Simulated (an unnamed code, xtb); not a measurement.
**Relative energy of two structures of CH4AlInS**

Structure X: a singlet given by its coordinates. Structure Y: a singlet given by its coordinates. Both are isolated molecules in the gas phase, relaxed with PBE0-D3(BJ)/def2-SVP.

X (Å):

```
atom    x (Å)    y (Å)    z (Å)
   C  -2.5552   0.8076   0.5621
  Al  -1.2715   0.2687   1.9244
  In   0.8454  -0.5330   4.2131
   S  -0.3133  -1.6338   2.1917
   H  -3.4995   1.1400   1.0249
   H  -2.1700   1.6598  -0.0224
   H  -2.7836  -0.0127  -0.1348
   H  -0.7951   1.3309   3.0602
```

Close contacts (Å): C1–Al2 1.95, Al2–In3 3.22, Al2–S4 2.15, In3–S4 2.58, C1–H5 1.10, C1–H6 1.10, C1–H7 1.10, Al2–H8 1.63.

Y (Å):

```xyz
8

C    -1.2356   -0.2244    1.1866
Al   -1.2725    1.7246    1.1923
In    1.7519    1.2581    2.1274
S    -0.6209    0.2544    2.8951
H    -0.4965   -0.8160    0.6299
H     0.2121    2.2846    0.7278
H    -2.1636   -0.7989    1.3080
H    -2.4635    2.7562    1.3283
```

Close contacts (Å): C1–Al2 1.95, C1–S4 1.88, Al2–In3 3.20, Al2–S4 2.34, In3–S4 2.69, C1–H5 1.10, C1–H7 1.10, Al2–H6 1.65, Al2–H8 1.58, In3–H6 2.32.

**Question.** Estimate which is lower in electronic energy at CCSD(T)/def2-SVP + ΔMP2/def2-TZVPP, and by roughly how much.

**Answer.** The CCSD(T)/def2-SVP + ΔMP2/def2-TZVPP calculation puts structure X lower, by 1.514 eV.

The same difference at several levels:

| level | geometry | E(Y) − E(X) (eV) | departure from the last row (eV) | job, with rough time for the two |
| --- | --- | --- | --- | --- |
| PBE0-D3(BJ)/def2-SVP | PBE0-D3(BJ)/def2-SVP | +1.497 | −0.017 | optimisation, 3.5 min |
| HF/def2-SVP | PBE0-D3(BJ)/def2-SVP | +1.818 | +0.304 | part of the CCSD(T) run |
| MP2/def2-SVP | PBE0-D3(BJ)/def2-SVP | +1.607 | +0.093 | part of the CCSD(T) run |
| CCSD(T)/def2-SVP | PBE0-D3(BJ)/def2-SVP | +1.564 | +0.049 | single point |
| CCSD(T)/def2-SVP + ΔMP2/def2-TZVPP | PBE0-D3(BJ)/def2-SVP | +1.514 |  | single point, 42 s |

None of the levels shown reverses the order. The largest departure from CCSD(T)/def2-SVP + ΔMP2/def2-TZVPP is that of HF/def2-SVP, 0.304 eV. Levels run at GFN2-xTB geometries aren't shown. The last row adds to CCSD(T) the change of the MP2 difference between the two basis sets, here −0.049 eV.

With harmonic frequencies from PBE0-D3(BJ)/def2-SVP (ideal gas, rigid rotor, one conformer each, 1000 K, 1 atm): the zero-point term adds −0.070 eV; ΔH is +1.438 and ΔG +1.708 eV.

The correlated steps freeze 15 core orbitals; the filled d shell of In is correlated, in a basis made for valence electrons. Atoms past krypton carry core potentials in the def2 sets and no spin–orbit term is included. Mirror images aren't counted in ΔG. Run with the unnamed code; the last row on 2 threads of Arm Neoverse N1 on a shared host.

Cost: 14 timed runs behind this (inputs of 8 atoms), on 2 threads of Arm Neoverse N1. The machines were shared, and the unnamed code was a development build.
